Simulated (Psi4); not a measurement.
Psi4 was given this input:
```
memory 2 GB

molecule {
0 1
C     0.89556841   -0.62693231    0.00894819
C     2.36249557   -0.21115776    0.02829502
C    -0.00837571    0.59425323    0.00182904
H     0.67244806   -1.23599530    0.88678452
H     0.69409767   -1.23025825   -0.87803793
H     3.00106085   -1.09029661    0.03327060
Cl   -1.72614612    0.10884623   -0.02082132
H     2.60373276    0.38459165   -0.84900501
H     2.58209192    0.37885692    0.91510288
H     0.13553048    1.19997169    0.89678449
H     0.15739271    1.20576508   -0.88537060
}

set {
  basis def2-svp
}

energy('pbe0')
print_variables()
```

Task: Give the nuclear repulsion energy at the level PBE0/def2-SVP (Psi4 1.11).

Result: 159.3134 Eh

Task: What dipole moment does PBE0/def2-SVP give?

Result: 2.04 D

Task: Give the number of basis functions at the level PBE0/def2-SVP.

Result: 95

Task: What total energy does PBE0/def2-SVP give?

Result: -578.2072 Eh
